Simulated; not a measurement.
Reactions of `CBC(F)S`.

Isolated molecules relaxed with PBE0-D4/def2-TZVP; ΔE leaves out vibrations. CBS: MP2 limit from def2 TZ/QZ plus the TZ coupled-cluster correction, frozen cores. This one scheme is used for every species. For Ge outer-core shells are correlated without core-valence functions, which leaves a few kJ/mol of doubt a bond. Scalar relativity is left out up to krypton. One conformer a species, not always the lowest. Close contacts that the SMILES don't draw, and that count in the energies: S···B 2.17 Å in `CBC(F)S`; S···B 2.15 Å in `BCC(F)S`.

(1) Order these by ΔE at CCSD(T)/CBS, lowest first. (Estimate.)
A. `CBC(F)S` + H–F → `CBF` + `FCS`
B. `CBC(F)S` + `[SH][GeH3]` → `CB[S][GeH3]` + `FCS`
C. `CBC(F)S` + `O=C(O)O[SiH3]` → `CBOC(=O)O` + `FC([SiH3])S`
D. `CBC(F)S` + `B[CH2][GeH2][CH3]` → `C[BH][GeH2][CH3]` + `BCC(F)S`
E. `CBC(F)S` + `[OH][GeH]` → `OBC(F)S` + `[CH3][GeH]`
F. `CBC(F)S` + `[SiH3]S` → `CB[SiH3]` + `FC(S)S`
G. `CBC(F)S` + `F[SiH2][SiH2]Cl` → `CB[SiH2]Cl` + `F[SiH2]C(F)S`
H. `CBC(F)S` + NH₃ → `NC(F)S` + `BC`

Largest T1 diagnostic: 0.016, for `[OH][GeH]`.

Results:

(1) A (-31.8 kcal/mol), B (-19.7 kcal/mol), E (-8.6 kcal/mol), C (-1.2 kcal/mol), G (+8.6 kcal/mol), D (+13.6 kcal/mol), H (+15.6 kcal/mol), F (+35.4 kcal/mol).

Wall-clock times of runs on species here (2 to 13 atoms): PBE0-D4/def2-TZVP relaxation (24 runs), 0.76 s to 1.9 min each on 2 to 4 threads; PBE0-D4/def2-TZVP vibrational analysis (16 runs), 1.2 s to 3 min each on 2 threads. They ran on various AMD EPYC, Arm Neoverse and Intel Xeon processors (where recorded). Some hosts were shared, so the times are rough. The program was a development build.
